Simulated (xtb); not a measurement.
F3Hf (SMILES [F][Hf+]([F])[F]), charge +1, singlet, geometry from GFN2-xTB (such geometries of metal compounds can be far from the true shape) (the multiplicity is a formal guess).

xtb was given this input:
```
$ xtb mol.xyz --gfn 0 --chrg 1 --json

# file mol.xyz
4

Hf     0.02643004     0.24370484     0.07704611
F      1.52633092    -0.79543891    -0.29280991
F     -0.83493396    -0.99952485     1.16274766
F     -0.90283724    -0.15467495    -1.48630661
```

### Question
What does this run give for the HOMO-LUMO gap, total energy, partial charges in atom order?

### Answer

| Quantity | Value |
|---|---|
| HOMO-LUMO gap | 4.04 eV |
| total energy | -11.8604 Eh |
| partial charges in atom order | Hf1 1.48, F2 -0.16, F3 -0.16, F4 -0.16 |
